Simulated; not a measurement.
Values are calculated unless marked as measured or tabulated.
Ionisation of neutral hassium, [Rn] 5f14 6d6 7s2, to Hs+, [Rn] 5f14 6d5 7s2, under several functionals. Scalar-relativistic Kohn-Sham, spin-polarised, spherical densities, finite nucleus; open shells are filled with parallel spins first (spin-orbit coupling, left out, can overturn this in heavy ions); a radial shooting solver on a logarithmic mesh with Libxc functionals.

functional                                      E(Hs) (hartree)  Exc (hartree)  IE (eV)  -e(HOMO) (eV)  <r> HOMO (bohr)  IE error (eV)
revPBE                                              -42526.0471      -637.2890    7.821          3.755            2.156         +0.221
Wu-Cohen GGA                                        -42522.7344      -633.9470    8.076          3.966            2.139         +0.476
TASK exchange with Perdew-Wang LDA correlation      -42528.8153      -631.3774    6.860          2.982            2.153         -0.740
PBE                                                 -42525.2239      -636.4382    7.953          3.865            2.152         +0.353
XLYP                                                -42528.6020      -639.7235    8.067          3.931            2.163         +0.467
exchange-only PBE                                   -42518.2092      -629.3341    6.750          2.791            2.217         -0.850

NIST Atomic Spectra Database: 7.6 eV (semi-empirical). Closest: revPBE. The Delta-SCF values span 1.33 eV, the total energies 10.61 hartree. The highest occupied level is 6d. Open shells are spherical and high-spin; term and fine-structure splittings are not resolved. Spin-orbit splitting is averaged out at the scalar-relativistic level.

Run times: 12 timed runs behind this took 0.34 to 0.37 s of wall time each (median 0.36 s), on one thread (processor not recorded).
